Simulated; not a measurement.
Reactions of C$_{7}$H$_{14}$O$_{2}$ (`CCOC(=O)C(C)CC`).

Program: an electronic-structure code. Geometries: PBE0-D4/def2-TZVP. ΔE: electronic, gas phase. CBS: MP2 limit from def2 TZ/QZ plus the TZ coupled-cluster correction, frozen cores. This one scheme is used for every species. def2 core potentials past Kr. For Hf, Se outer-core shells are correlated without core-valence functions, which leaves a few kJ/mol of doubt a bond. Scalar relativity is left out up to krypton. Each species was taken in one conformer, which may not be the lowest.

```
                                                                                              reaction  MP2/CBS(def2) (kcal/mol)  CCSD/CBS(def2) (kcal/mol)
                                              `CCOC(=O)C(C)CC` + `C[SeH]` → `CC[Se]C` + `CCC(C)C(=O)O`                     -10.1                       -7.8
                                             `CCOC(=O)C(C)CC` + `CCOC=O` → `CCOC(=O)C(=O)OCC` + `CCCC`                       7.2                        7.0
                                                         `CCOC(=O)C(C)CC` + NH₃ → `CCC(C)N` + `CCOC=O`                      15.0                       14.1
                                             `CCOC(=O)C(C)CC` + `N[SiH3]` → `CCN[SiH3]` + `CCOC(=O)CC`                       9.8                        8.4
                                                         `CCOC(=O)C(C)CC` + H–F → `CCC(C)F` + `CCOC=O`                      16.3                       12.9
                                       `CCOC(=O)C(C)CC` + `CC(C)(C)N` → `CCNC(C)(C)C` + `CCC(C)C(=O)O`                       0.8                        1.9
`CCOC(=O)C(C)CC` + `C[N](C)[Hf]([OH])([Cl])[N](C)C` → `CC[O][Hf]([Cl])([N](C)C)[N](C)C` + `CCOC(=O)CC`                      10.4                        8.8
```

Give the CCSD(T)/CBS values in the same order. (Estimate.)

Computed: -8.0, 6.8, 14.3, 8.8, 13.7, 1.6, 8.8 kcal/mol.

Largest T1 diagnostic: 0.015, for `CCOC(=O)C(=O)OCC`.

Wall-clock times of runs on species here (2 to 28 atoms): PBE0-D4/def2-TZVP relaxation (18 runs), 0.76 s to 2.3 min each on 2 to 11 threads, plus one NVIDIA H100 GPU for 7 of the runs; PBE0-D4/def2-TZVP vibrational analysis (10 runs), 1.2 s to 5.1 min each on 2 to 4 threads. They ran on various AMD EPYC, Arm Neoverse and Intel Xeon processors (where recorded). Some hosts and some GPUs were shared, and the program was a development build.
